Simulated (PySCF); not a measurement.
This PySCF input asks for the NMR shieldings of SMILES O=c1cc(Br)c1=O, C$_{4}$HBrO$_{2}$; the geometry comes from GFN2-xTB.

```python
import basis_set_exchange as bse
import numpy as np
from pyscf import gto, dft
from pyscf.prop import nmr

atoms = """
O    -2.342598   -0.156032   -0.069227
C    -1.154666   -0.072279   -0.035860
C    -0.009766   -1.013415   -0.031831
C     0.911051   -0.014042    0.020020
Br    2.757649   -0.004569    0.070475
C    -0.117561    1.084118    0.023878
O    -0.100158    2.269828    0.057857
H     0.065106   -2.084196   -0.059877
"""
names = dict.fromkeys(["O", "C", "Br", "H"], "pcSseg-1")
basis = {el: gto.basis.parse(bse.get_basis(n, elements=[el], fmt="nwchem")) for el, n in names.items()}
mol = gto.M(atom=atoms, basis=basis, charge=0, verbose=0)
mf = dft.RKS(mol, xc="PBE0")
mf.grids.level = 2
mf.grids.alignment = dft.numint.BLKSIZE   # the property module wants whole blocks of grid points
mf.conv_tol = 1e-9
mf.kernel()

calc = nmr.RKS(mf)   # GIAO
C = mf.mo_coeff
Co = C[:, mf.mo_occ > 0]
resp = mf.gen_response(singlet=True, hermi=2)
def vind(x):   # induced exchange potential for any number of trial vectors
    d = np.einsum("pi,xij,qj->xpq", C, 2 * x.reshape(-1, C.shape[1], Co.shape[1]), Co, optimize=True)
    return np.einsum("xpq,pi,qj->xij", resp(d - d.transpose(0, 2, 1)), C, Co, optimize=True).ravel()
mo1, _ = nmr.rhf.solve_mo1(calc, with_cphf=vind)
sigma = calc.kernel(mo1)
for i, s in enumerate(sigma):   # ppm
    w = np.linalg.eigvalsh((s + s.T) / 2)
    print("%2d %-2s iso %8.1f  s11 %8.1f  s22 %8.1f  s33 %8.1f" % (i, mol.atom_pure_symbol(i), w.mean(), *w))
```

Task: What does it print?

Result: 
```
 0 O  iso   -288.4  s11   -904.9  s22   -286.4  s33    326.2
 1 C  iso    -10.2  s11    -80.5  s22     -1.6  s33     51.6
 2 C  iso    -16.5  s11   -150.2  s22    -31.6  s33    132.4
 3 C  iso    -27.1  s11   -158.1  s22    -41.3  s33    118.0
 4 Br iso   1966.0  s11   1338.6  s22   2166.4  s33   2393.0
 5 C  iso    -12.1  s11    -81.3  s22      2.6  s33     42.3
 6 O  iso   -287.5  s11   -858.3  s22   -313.3  s33    309.0
 7 H  iso     21.6  s11     13.4  s22     24.0  s33     27.5
```

These numbers come from an equivalent density-fitted implementation of the same equations, which agrees with the script to about 0.01 ppm for H and up to a few tenths of a ppm for heavy atoms, so last digits may differ.

Relativistic effects, spin–orbit coupling among them, are left out; they matter for Br and for the light atoms bonded to it.

Size and cost of the density-fitted run: 148 basis functions, 33 s wall time on 1 thread of an Arm Neoverse N1, shared host; peak memory 0.82 GiB.
